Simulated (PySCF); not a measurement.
Input of a run (HF/def2-SV(P) geometry optimisation, gas phase (PySCF 2.14.0)), started from GFN2-xTB:
```
{"job": {"xc": "HF", "basis": "def2-SV(P)", "grid": 1, "kind": "geom"}, "charge": 0, "multiplicity": 1}
C      3.248149     0.403600     0.380052
C      1.963987     0.670929     0.160162
C      0.964669    -0.192808    -0.452157
C      1.400637    -1.366992    -1.190344
O      0.706669    -2.244420    -1.661090
C     -0.356058     0.163969    -0.338552
C     -1.469102    -0.529781    -0.865797
C     -2.764985    -0.148472    -0.731254
N     -3.225233     0.966582    -0.111254
H      3.890865     1.128714     0.849986
H      3.711111    -0.531137     0.115710
H      1.581155     1.631289     0.489615
H      2.496937    -1.415516    -1.330535
H     -0.555641     1.081130     0.209362
H     -1.268624    -1.432459    -1.417875
H     -3.538823    -0.751473    -1.186470
H     -4.204111     1.056185     0.090251
H     -2.590361     1.516978     0.440505
```

Output (energies in Eh, forces in Eh/bohr):
```
step   0  E = -399.23076059  max force = 0.038154
step   1  E = -399.23429437  max force = 0.010887
step   2  E = -399.23186890  max force = 0.012406
step   3  E = -399.23403666  max force = 0.006150
step   4  E = -399.23467551  max force = 0.004007
step   5  E = -399.23450165  max force = 0.006725
step   6  E = -399.23488711  max force = 0.002582
step   7  E = -399.23500180  max force = 0.002768
step   8  E = -399.23506924  max force = 0.001519
step   9  E = -399.23513488  max force = 0.001869
step  10  E = -399.23516299  max force = 0.001597
step  11  E = -399.23522173  max force = 0.001063
step  12  E = -399.23520479  max force = 0.002888
step  13  E = -399.23525245  max force = 0.000925
step  14  E = -399.23525662  max force = 0.000608
step  15  E = -399.23526085  max force = 0.000462
step  16  E = -399.23526111  max force = 0.000580
step  17  E = -399.23526434  max force = 0.000363
optimisation converged
```

Question: Summarise the run.

Answer: The energy falls by 0.123 eV over 18 energy and gradient evaluations, the largest force component goes from 0.0382 to 3.6e-04 Eh/bohr, and the atoms move by 0.084 Å rms after alignment. The bond that changes most is C6–C7 (both ends alkene CH carbon), which lengthens by 0.034 Å. Bonds longer at the end by more than 0.005 Å: 6 of 17; shorter: 5. Among the angles that change most is C3–C6–C7, from 126.8° to 129.8°. The energy rose by more than 1e-6 Eh at steps 2, 5 and 12. The first step brought 78 % of the lowering.

Question: What are the final bond lengths?

Answer: C1=C2 1.330 Å, C2–C3 1.479 Å, C3–C4 1.485 Å, C4=O5 1.189 Å, C3=C6 1.353 Å, C6–C7 1.447 Å, C7=C8 1.347 Å, C8–N9 1.366 Å, C1–H10 1.084 Å, C1–H11 1.083 Å, C2–H12 1.086 Å, C4–H13 1.099 Å, C6–H14 1.086 Å, C7–H15 1.076 Å, C8–H16 1.083 Å, N9–H17 0.999 Å, N9–H18 0.999 Å. Numbering counts from 1 in the input's order; the species is `C(/C=C)(=C\C=C/N)C=O`.

The run used 144 basis functions and 139 SCF cycles in all.

Whether it is a minimum is left open (no frequencies). The numbers are those of one conformer.

Shape of the structure used: `[CH2:1]=[CH:2]/[C:3]([CH:4]=[O:5])=[CH:6]/[CH:7]=[CH:8]\[NH2:9]`: C1–C2–C3–C4 -8°, C2–C3–C4–O5 174°, C3–C6–C7–C8 180°, H–N9–C8–C7 -163°, H–N9–C8–C7 -16°.

Run time: the HF/def2-SV(P) geometry optimisation behind this (18 atoms in its input) took 2.2 min on one thread of Arm Neoverse N1, with a peak memory of 0.57 GiB. The host was shared with other jobs, which can slow a run.
